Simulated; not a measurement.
Task: Predict a relaxed structure of the cluster C10 (the lowest singlet isomer of a short search), charge 0, singlet, at PBE-D4/def2-SVP.

Result: 
Cartesian coordinates in Å:
```
C 1.3724 -1.6654 -0.3018
C -1.0533 1.1682 1.5130
C 1.0775 -1.4099 0.9440
C -0.4775 0.7446 -1.8069
C -1.2672 1.5378 0.2792
C 0.5175 -0.8081 1.9585
C -0.3060 0.2048 1.9798
C 0.3313 -0.2224 -2.1468
C -1.1669 1.5278 -1.0224
C 0.9722 -1.0774 -1.3966
```
Point group D5h (tolerance 0.1 Å). This is one stationary point.

The restricted singlet is unstable towards broken spin symmetry in Hartree–Fock (as tested in another run); at PBE-D4/def2-SVP this wasn't settled. The structure comes from a short search, and lower isomers may exist.

Timing: the PBE-D4/def2-SVP relaxation behind this (10 atoms in its input) took 21 s of wall time on 4 threads of Arm Neoverse V2. The host was shared, so the time is rough. The program was a development build.
